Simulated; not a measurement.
Program: an electronic-structure code. Geometries: PBE0-D4/def2-TZVP. ΔE: electronic, gas phase. CCSD(T)/CBS adds triple-zeta CCSD(T) − MP2 to the extrapolated MP2 energy (def2 sets, frozen cores). DFT in def2-TZVPP. Scalar relativity is left out up to krypton. Each species was taken in one conformer, which may not be the lowest.

Consider the formal exchange of groups at a Zn–S bond: `[BH2][Zn][S][SiH3]` + `C=CCCC` → `[BH2][Zn][CH2]C` + `C=CCS[SiH3]`.

| level | ΔE (kJ/mol) |
| --- | --- |
| PBE-D4 | 151.9 |
| r2SCAN-D4 | 164.4 |
| PBE0-D4 | 161.5 |
| ωB97X-V | 161.9 |
| B2PLYP | 161.4 |
| CCSD(T)/def2-TZVPP | 159.8 |
| SCS-MP2/def2-QZVPP | 162.3 |
| CCSD/CBS(def2) | 168.1 |

**Question.** What does CCSD(T)/CBS give? (Best estimate.)

**Answer.** The calculation gave: +164.1 kJ/mol. The listed levels differ from it by -12.2, 0.3, -2.6, -2.2, -2.7, -4.3, -1.8, 4.0 kJ/mol.

Largest T1 diagnostic among the species: 0.014.

The D4 term adds −5.2 kJ/mol with B3LYP and −2.8 kJ/mol with PBE0; it sums over pairs of atoms, weighted by their polarisabilities, and B3LYP, whose exchange is more repulsive, gets the larger term. From PBE to PBE0 (25 % exact exchange), in def2-TZVPP and without D4, ΔE moves by +9.3 kJ/mol.

B3LYP here is the variant with VWN-RPA as its local correlation; programs differ in this.

Wall times of runs on species here (9 to 15 atoms): PBE-D4/def2-TZVPP single point (4 runs), 2.4 to 17 s each on 2 to 4 threads; PBE0-D4/def2-TZVP vibrational analysis (2 runs), 1.9 to 3.4 min each on 4 threads. They ran on AMD EPYC 7B13 or Arm Neoverse V2 (where recorded). Some hosts were shared, and the program was a development build.
